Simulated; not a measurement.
Ca XIV, 7 electrons, occupied as 1s1.5 2s2 2p3 3d0.5 (fractional occupations, a model configuration).

Method: Dirac Kohn-Sham, SOGGA, spin-unpolarised, spherical densities, point nucleus; open shells fill j = l - 1/2 first; computed with a radial shooting solver on a logarithmic mesh with Libxc functionals.

Energy parts (eV):
total: -13373.837
kinetic: 13506.711
electron-nucleus: -28729.088
Hartree: 2364.026
exchange-correlation: -515.487

Orbitals (lengths in bohr, moments of r in powers of bohr; r(90%) holds 90 % of the orbital's charge):
orbital  occ.  eigenvalue (eV)  r(90%)     <r^2>  <1/r>
1s1/2     1.5        -4585.946   0.136  0.007759  19.90
2s1/2       2        -862.6042   0.513    0.1308  4.455
2p1/2       2        -807.2730   0.468    0.1013  4.416
2p3/2       1        -802.3719   0.471    0.1026  4.371
3d3/2     0.5        -287.5197    1.09    0.5910  1.651
3d5/2       0        -287.2711    1.09    0.5924  1.648

The highest occupied level is 3d3/2 at -287.52 eV. Summed over all electrons, <r^2> = 0.8739 bohr^2, which gives a Langevin (diamagnetic) susceptibility term of -0.692 x 10^-6 cm^3/mol. The density falls to 0.001 e/bohr^3 at r = 1.52 bohr.

Time and hardware: the run behind this needed 0.05 s (wall time) on one thread (processor not recorded).
